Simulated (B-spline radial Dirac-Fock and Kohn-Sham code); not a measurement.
What relativity does to the binding energies of Po⁷³⁺

System: the Po⁷³⁺ ion, [Ne] 3s1.

Both columns are ΔSCF binding energies of the configuration average from a radial B-spline solver: non-relativistic Hartree-Fock with a point nucleus, and Dirac-Fock with a finite nucleus and the Coulomb interaction alone, averaged over the two j levels with weights 2j+1.

```
shell  Hartree-Fock (eV)  Dirac-Fock (eV)  shift (eV)  shift (%)
   2p            20197.3          21349.8    +1152.56      +5.71
   3s             8763.2           9725.7     +962.46     +10.98
```

Relativity binds 2p, 3s more strongly, among those listed most of all 3s in relative terms.

Values without a named source are computed, but for edge energies of neutral atoms, which are taken from tables.
